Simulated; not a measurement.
Trial structure: GeH3F, start shape: square planar, trans F/H, H/H.

```xyz
5

Ge    -0.0546     0.0000     0.0000
F      1.8034     0.0000     0.0000
H     -0.0546     1.5851     0.0000
H     -1.6396     0.0000     0.0000
H     -0.0546    -1.5851     0.0000
```
Charge 0, spin multiplicity 1.

Question: What does the optimisation end at, by PBE/def2-TZVP, restricted?

Answer: After 7 energy evaluations the energy has fallen by 13.73 kJ/mol and the intended bonds are there, in a shape that is four-coordinate with largest angles of 180° and 167°, trans F/H, H/H. The end point (C2v): first-order saddle, 999i cm⁻¹. The lowest imaginary mode moves mainly H4, H3, H5. The symmetry of the start probably held the run here.
Followed downhill from there, the structure relaxes by a further 257.7 kJ/mol and now the bonds are those of the previous point, in a shape that is tetrahedral (now against before: F–Ge 1.77 against 1.84 Å; Ge–H 1.54 against 1.57/1.62 Å; sorted bond angles differing by up to 74°). The end point (C3v): minimum.

Final geometry:
Distances (Å): Ge1–F2 1.765, Ge1–H3 1.544, Ge1–H4 1.544, Ge1–H5 1.544; angles (°): F2–Ge1–H3 106.1, F2–Ge1–H4 106.1, F2–Ge1–H5 106.1, H3–Ge1–H4 112.6, H3–Ge1–H5 112.6, H4–Ge1–H5 112.6.

Bonds are judged by distance (1.2 times the sum of covalent radii, 1.32 for bridging hydrogen, 1.5 where pieces are held stiffly; atoms across a flat four-ring of two O, N, S or halogen bridges, and doubly bridged s-block atoms, are not joined).

The first relaxation and Hessian took about 19 core-seconds (a rough figure).
